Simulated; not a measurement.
Ca I, configuration [Ar] 4s2. Method: non-relativistic Kohn-Sham, OLYP, spin-polarised, spherical densities, point nucleus; computed with a radial shooting solver on a logarithmic mesh with Libxc functionals.

Local quantities along the radius. ELF = 1/(1 + alpha^2) is the electron localisation function; alpha = (tau - tau_W)/tau_unif compares the Pauli kinetic energy density with that of the uniform gas (summed over spins).

```
   r/bohr * ELF (the largest magnitude, 1, reaches the edge; | marks zero)
 0.005681 |                                                      *
 0.007516 |                                                      *
 0.009866 |                                                      *
  0.01295 |                                                      *
    0.017 |                                                      *
  0.02231 |                                                      *
  0.02929 |                                                      *
  0.03844 |                                                      *
  0.05045 |                                                     *
  0.06676 |                                               *
  0.08763 |                              *
    0.115 |              *
    0.151 |                 *
   0.1982 |                                 *
   0.2601 |                                            *
   0.3414 |                                             *
   0.4481 |                              *
   0.5929 |     *
   0.7783 |                    *
    1.022 |                                              *
    1.341 |                                              *
     1.76 |                              *
     2.31 |    *
    3.032 |            *
     3.98 |                                                    *
    5.266 |                                                      *
    6.912 |                                                      *
    9.073 |                                                      *
    11.91 |                                                      *
```

On this mesh the ELF has minima near r = 0.13, 0.59, 2.6 bohr, which separate the shells, and maxima near 0.30 (0.85), 1.2 (0.88).

The run behind this needed 0.13 s of wall time on one thread of Arm Neoverse V2. The host was shared, so the time is rough.
